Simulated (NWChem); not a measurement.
|  | SMILES | formula | geometry optimised at |
|---|---|---|---|
| A | [SH][Cd][F] | CdHSF | PBE0/def2-SVP |
| B | [SH][Be][F] | BeHSF | PBE0/def2-SVP |
| C | [NH2][ZrH2][NH2] | ZrN2H6 | PBE0/def2-SVP |
| D | [F][Sr][SH] | SrHSF | PBE0/def2-SVP |

Task: Rank by lowest singlet excitation energy, lowest first, as NWChem gives it at PBE/def2-SVPD, TDA; def2 core potentials past Kr. Flexible species stand in one conformer each, which need not be the lowest.

Result: D (2.53 eV), C (3.53 eV), A (3.88 eV), B (5.55 eV)
